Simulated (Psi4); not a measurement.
Here is a job for Psi4.
```
memory 2 GB

molecule mol {
0 2
C     0.003336   -0.168612   -1.162041
C    -0.000512    0.025874    0.178321
N    -0.003815    0.192819    1.328877
H     0.932323   -0.249064   -1.696896
H    -0.922563   -0.244247   -1.702920
}

set {
  basis def2-svpd
  reference uks
  scf_type pk
  puream true
  d_convergence 1e-8
  dft_radial_points 99
  dft_spherical_points 590
}

energy('bhhlyp')
print_variables()
```

Problem. What does this run give for the dipole moment, number of basis functions, nuclear repulsion energy, total energy, <S^2>?

Solution. 
| Quantity | Result |
|---|---|
| dipole moment | 3.56 D |
| number of basis functions | 76 |
| nuclear repulsion energy | 53.5278 Eh |
| total energy | -131.9189 Eh |
| <S^2> | 0.791 |

These values belong to the state on which the SCF converged, which isn't shown to be the lowest.
